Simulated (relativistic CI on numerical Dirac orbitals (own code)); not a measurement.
## Calculated levels, Pu⁶²⁺

These numbers are calculated, not measured: Dirac-Coulomb-Breit CI, separate exchange-only KLI orbitals for each configuration, model QED (radiative potential, 1s self-energy scaled to tabulated hydrogen-like ionisation energies), unscaled Slater integrals (own radial code, finite nucleus).

Configuration list (outside the closed core [Ar] 3d10): 4s2 4p2, 4s2 4p 4d, 4s 4p3, 4s2 4d2, 4p4, 4s2 4p 4f, 4s 4p2 4d, 4s2 4f2, 4s 4p2 4f, 4p2 4d2, 4s2 4d 4f, 4s 4p 4d2, 4p3 4d, 4p2 4f2, 4s 4p 4d 4f, 4p3 4f, 4s 4p 4f2, 4p2 4d 4f, 4s2 4d 5s, 4s2 4p 5s, 4s2 4f 5s, 4s2 4p 5p, 4s 4p 4d 5s, 4p3 5s, 4s2 4p 5d, 4s 4p2 5s, 4s 4p 4f 5s, 4s2 4p 5f, 4p2 4d 5s, 4s 4p2 5p, 4s2 4p 5g, 4p2 4f 5s, 4s2 5s2, 4s 4p2 5d, 4s 4p2 5f, 4s2 4p 6s. Levels of other configurations are missing.

The lowest level is 4s2 4p2 3P_0, with 68 % of that term; Hund's rules for 4s2 4p2 give 3P with J = 0, in agreement.

```tsv
No.	Configuration	Term	J	E (10³ cm⁻¹)	%	Landé g	jj configuration (%)
1	4s2 4p2	3P	0	0.0	68		4p1/2^2 (100)
2	4s2 4p2	3P	1	2776.3	100	1.492	4p1/2 4p3/2 (100)
3	4s2 4p2	1D	2	2824.7	65	1.162	4p1/2 4p3/2 (100)
4	4s 4p3	3P°	2	4010.3	48	1.517	4s 4p3/2 (98)
5	4s 4p3	3D°	1	4179.4	30	1.104	4s 4p3/2 (94)
6	4s2 4p 4d	3F°	2	4596.3	75	0.754	4p1/2 4d3/2 (99)
7	4s2 4p 4d	3D°	1	4826.8	49	0.845	4p1/2 4d3/2 (94)
8	4s2 4p 4d	3P°	2	5285.7	47	1.285	4p1/2 4d5/2 (98)
9	4s2 4p 4d	3F°	3	5296.9	50	1.106	4p1/2 4d5/2 (99)
10	4s2 4p2	3P	2	5638.8	65	1.318	4p3/2^2 (99)
11	4s2 4p2	1S	0	5744.7	67		4p3/2^2 (99)
12	4s 4p2 4d	3D	1	5847.6	46	0.458	4s 4p1/2^2 4d3/2 (99)
13	4s 4p2 4d	3D	2	5894.4	30	1.121	4s 4p1/2^2 4d3/2 (98)
14	4s 4p2 4d	3D	3	6506.1	36	1.338	4s 4p1/2^2 4d5/2 (98)
15	4s 4p2 4d	3F	2	6600.9	27	1.033	4s 4p1/2^2 4d5/2 (98)
16	4s 4p3	3D°	2	6731.9	49	1.549	4s 4p1/2 4p3/2^2 (98)
17	4s 4p3	3D°	3	6839.2	97	1.319	4s 4p1/2 4p3/2^2 (97)
18	4s 4p3	3P°	0	6903.4	95		4s 4p1/2 4p3/2^2 (95)
19	4s 4p3	3P°	1	6998.6	43	1.299	4s 4p1/2 4p3/2^2 (95)
20	4s 4p3	1D°	2	7013.0	70	1.084	4s 4p1/2 4p3/2^2 (91)
21	4s 4p3	3S°	1	7033.0	37	1.339	4s 4p1/2 4p3/2^2 (98)
22	4s2 4p 4f	3G	3	7240.1	72	0.817	4p1/2 4f5/2 (99)
23	4s2 4p 4f	3F	2	7313.7	46	0.876	4p1/2 4f5/2 (98)
24	4s2 4p 4f	3D	3	7460.4	52	1.195	4p1/2 4f7/2 (98)
25	4s2 4p 4f	3G	4	7463.1	42	1.078	4p1/2 4f7/2 (99)
26	4s2 4p 4d	3D°	2	7567.5	49	1.051	4p3/2 4d3/2 (91)
27	4s2 4p 4d	3F°	3	7582.8	48	1.079	4p3/2 4d3/2 (97)
28	4s2 4p 4d	3P°	0	7588.1	95		4p3/2 4d3/2 (95)
29	4s2 4p 4d	3P°	1	7588.9	54	1.098	4p3/2 4d3/2 (95)
30	4s2 4p 4d	3F°	4	8012.3	99	1.241	4p3/2 4d5/2 (99)
31	4s2 4p 4d	3P°	2	8078.1	44	1.227	4p3/2 4d5/2 (98)
32	4s2 4p 4d	3D°	3	8217.3	63	1.207	4p3/2 4d5/2 (97)
33	4p4	3P	2	8238.4	58	1.302	4p3/2^2 (86)
34	4s2 4p 4d	1P°	1	8255.5	63	1.070	4p3/2 4d5/2 (98)
35	4p4	1S	0	8333.4	55		4p3/2^2 (84)
36	4s 4p2 4f	3F°	2	8504.6	44	0.640	4s 4p1/2^2 4f5/2 (99)
37	4s 4p2 4d	5D	0	8511.5	80		4s 4p1/2 4p3/2 4d3/2 (93)
38	4s 4p2 4d	5D	1	8512.1	51	1.123	4s 4p1/2 4p3/2 4d3/2 (99)
39	4s 4p2 4f	3F°	3	8518.5	29	1.061	4s 4p1/2^2 4f5/2 (97)
40	4s 4p2 4d	5F	2	8520.0	43	1.076	4s 4p1/2 4p3/2 4d3/2 (94)
41	4s 4p2 4d	5F	3	8552.6	42	1.126	4s 4p1/2 4p3/2 4d3/2 (98)
42	4s 4p2 4d	3G	4	8651.8	32	1.155	4s 4p1/2 4p3/2 4d3/2 (96)
43	4s 4p2 4f	3F°	4	8696.3	38	1.254	4s 4p1/2^2 4f7/2 (99)
44	4s 4p2 4d	3F	2	8737.4	63	0.917	4s 4p1/2 4p3/2 4d3/2 (94)
45	4s 4p2 4f	3G°	3	8739.2	25	1.009	4s 4p1/2^2 4f7/2 (97)
```

Energies count from the lowest computed level; ° marks odd parity. Filled j subshells are mostly left out of the jj labels.

The mean weight of the leading LS term, summed over parents, in these 45 levels is 55 %, and that of the leading jj configuration (from the same eigenvectors) 97 %, so the LS labels are nominal.

At this charge energies of transitions that change n are usually good to better than 1 %, and those within a shell (Δn = 0) to a few per cent.

LS names give the leading component of a level, which can be under half, so a name can repeat, a term be missing and a line seem to break the LS rules.

Time and hardware: the run behind this took 2.2 s on one thread (processor not recorded).
